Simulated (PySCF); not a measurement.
Al(F)(Me)2(SH2) (C2H8AlFS), SMILES S.[CH3][Al]([F])[CH3] (of its parts, which are bonded in the computed structure), neutral, multiplicity 1. Atoms are numbered in the order given.

```xyz
13

Al     0.6402     0.2549    -0.0038
F      1.1610    -0.8372    -1.1924
C      1.1406    -0.1850     1.8367
H      1.0924    -1.2696     2.0363
H      0.4958     0.3221     2.5758
H      2.1770     0.1295     2.0532
C      0.2350     2.0640    -0.6317
H     -0.4227     2.6108     0.0665
H     -0.2525     2.0633    -1.6221
H      1.1562     2.6644    -0.7344
S     -1.7518    -0.6804     0.0244
H     -1.8732    -0.7174    -1.3176
H     -1.3686    -1.9705     0.1024
```
Charge 0, spin multiplicity 1.

Geometry optimised at ωB97X-D3(BJ)/def2-SVP. The structure was generated by enumeration; whether it is a known compound was not checked.

The numbers are results of PBE/pcSseg-1 (PySCF), not measurements.

GIAO shieldings, no solvent; atoms alike by connectivity are averaged. δ = σ(ref) − σ: ¹⁹F against CFCl3 (σ = 133.6 ppm); ¹³C against TMS (σ = 182.0 ppm); ¹H against TMS (σ = 31.49 ppm); ³³S against H2S (σ = 706.5 ppm), references at their B3LYP-D3(BJ)/def2-TZVP geometries, non-relativistic.

Computed chemical shifts:
```tsv
nucleus	atoms	count	δ (ppm)
¹⁹F	F2	1	-181.7
¹³C	C3, C7	2	-9.5
¹H	H12, H13	2	2.39
¹H	H4, H5, H6, H8, H9, H10	6	-0.37
³³S	S11	1	65.7
```
